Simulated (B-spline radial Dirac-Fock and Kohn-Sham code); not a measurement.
Elastic and transport cross sections of californium for electrons

Level of theory: relativistic (Dirac) partial waves in the static field of the Dirac-Fock atom with Furness-McCarthy exchange, without polarisation or absorption potentials; a B-spline atomic structure program. Below a few hundred eV the neglected polarisation potential matters, most of all at small angles. σ_tr1 and σ_tr2 weight the cross section with 1 − P₁ and 1 − P₂ of cos θ; "backward" is the share scattered beyond 90°.

```
energy (eV)  σ (a₀²)  σ_tr1 (a₀²)  σ_tr2 (a₀²)  σ/σ_tr1  backward (%)
         50     48.9         11.8         13.3     4.13            11
       54.8     46.5         11.1         11.5     4.18            11
         59     44.6         10.8         10.3     4.15            11
       86.8     36.0         11.5         8.67     3.13            16
       95.7     34.0         12.1         9.41     2.80            18
        100     33.1         12.4         9.83     2.67            19
        145     23.5         11.8         11.6     2.00            24
        155        ?            ?            ?        ?             ?
        162     20.9         10.5         10.8     2.00            23
        200     17.6         7.74         8.79     2.28            18
        202     17.5         7.62         8.70     2.30            18
        281     16.5         5.10         6.83     3.23            10
        300     16.5         4.85         6.66     3.40           9.4
        301     16.5         4.84         6.65     3.41           9.3
        337     16.6         4.53         6.41     3.66           8.9
        415     16.5         4.18         5.97     3.94           9.6
        430     16.4         4.14         5.88     3.97           9.8
        474     16.2         4.02         5.60     4.04            10
        485     16.2         3.99         5.53     4.06            10
        500     16.1         3.95         5.43     4.07            11
        531     15.9         3.87         5.23     4.10            11
        536     15.9         3.86         5.20     4.11            11
```

Question: Fill in the row for 155 eV.

Answer: σ = 21.9 a₀², σ_tr1 = 11.0 a₀², σ_tr2 = 11.2 a₀², σ/σ_tr1 = 1.99, backward 24 %. The ratio σ/σ_tr1 is roughly the number of elastic collisions that randomise the direction.

Values without a named source are computed, but for edge energies of neutral atoms, which are taken from tables.
